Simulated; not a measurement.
Valence configurations of Th (all share [Rn]). All-electron calculation, non-relativistic Kohn-Sham, PBE, spin-polarised, spherical densities, point nucleus; open shells are filled with parallel spins first (spin-orbit coupling, left out, can overturn this in heavy ions); relativity is left out, which matters for an element this heavy. Program: a radial shooting solver on a logarithmic mesh with Libxc functionals. Energies are relative to 6d2 7s2; eigenvalues in eV for spin up.

5f1 6d2 7s1: E (eV) -5.358; moment (Bohr magnetons) 4; e(5f) -5.480; e(6d) -3.008; e(7s) -3.042
5f2 6d1 7p1: E (eV) -5.159; moment (Bohr magnetons) 4; e(5f) -3.559; e(6d) -2.847; e(7p) -1.587
5f0.5 6d1.5 7s2: E (eV) -2.494; moment (Bohr magnetons) 2; e(5f) -8.947; e(6d) -4.511; e(7s) -3.629
6d4: E (eV) -2.213; moment (Bohr magnetons) 4; e(6d) -2.661
6d3 7s1: E (eV) -1.812; moment (Bohr magnetons) 4; e(6d) -3.853; e(7s) -3.227
6d2.5 7s1.5: E (eV) -0.883; moment (Bohr magnetons) 3; e(6d) -4.454; e(7s) -3.518
6d2 7s2: E (eV) 0.000; moment (Bohr magnetons) 2; e(6d) -5.020; e(7s) -3.749
6d1 7s2 7p1: E (eV) 3.928; moment (Bohr magnetons) 2; e(6d) -6.875; e(7p) -2.487; e(7s) -4.932
7s2 7p2: E (eV) 8.744; moment (Bohr magnetons) 2; e(7p) -3.284; e(7s) -5.966
7s1 7p3: E (eV) 10.338; moment (Bohr magnetons) 4; e(7p) -3.705; e(7s) -6.498

NIST lists [Rn] 6d2 7s2 as the ground configuration; this level of theory puts 5f1 6d2 7s1 lower, by 5.358 eV. The energies are those of spherical high-spin densities, not of single terms. Relativity is left out, which favours d and f over s occupation in heavy atoms.

Timing: 10 timed runs behind this took 0.26 to 0.3 s of wall time each (median 0.28 s), on one thread (processor not recorded).
